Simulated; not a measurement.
U25+, configuration [Kr] 4d10 4f14 5s2 5p5. Calculated with a radial shooting solver on a logarithmic mesh with Libxc functionals: Dirac Kohn-Sham, LB94 model potential, spin-unpolarised, spherical densities, finite nucleus; open shells fill j = l - 1/2 first; Fermi nuclear charge, rms radius 5.8571 fm.

X-ray form factor f0, the Fourier transform of the density (f0(0) = 67):

| sin(theta)/lambda (1/angstrom) | f0 (electrons) |
|---|---|
| 0.05 | 66.847 |
| 0.1 | 66.391 |
| 0.15 | 65.645 |
| 0.2 | 64.628 |
| 0.25 | 63.365 |
| 0.3 | 61.886 |
| 0.4 | 58.420 |
| 0.5 | 54.513 |
| 0.6 | 50.433 |
| 0.8 | 42.556 |
| 1 | 35.775 |
| 1.25 | 29.086 |
| 1.5 | 24.072 |
| 2 | 17.710 |

Run time: the calculation behind this needed 0.31 s of wall time on one thread (processor not recorded).
